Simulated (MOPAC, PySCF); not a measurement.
CH$_{3}$BO$_{2}$, SMILES `BOC=O` (H–B–O–C torsion 10°, B–O–C–O torsion 29°), neutral singlet in the gas phase. 

Z-matrix (Å, degrees):
```
O
C 1 1.3701
O 2 1.1886 1 125.09
B 1 1.3723 2 123.36 3 28.83
H 2 1.0969 3 125.30 1 -177.56
H 4 1.1875 1 120.16 2 9.89
H 4 1.1878 6 124.29 1 -177.70
```
Charge 0, spin multiplicity 1.

All levels are single points at this geometry (B3LYP-D3(BJ)/def2-TZVP); Pople sets use spherical d functions. Orbital energies aren't observables, and empty levels follow the basis.

HF/6-31G* in PySCF gives dipole (D) = 1.87.

Task: Estimate the dipole (D) from each of these levels: TPSSh-D3(BJ)/def2-TZVP in PySCF; BP86/6-31G* in PySCF; M06-2X/6-31G* in PySCF; SVWN5/6-31G* in PySCF; PM7 in MOPAC.

Result: 
```csv
level,dipole (D)
TPSSh-D3(BJ)/def2-TZVP in PySCF,1.62
BP86/6-31G* in PySCF,1.50
M06-2X/6-31G* in PySCF,1.58
SVWN5/6-31G* in PySCF,1.51
PM7 in MOPAC,1.67
```
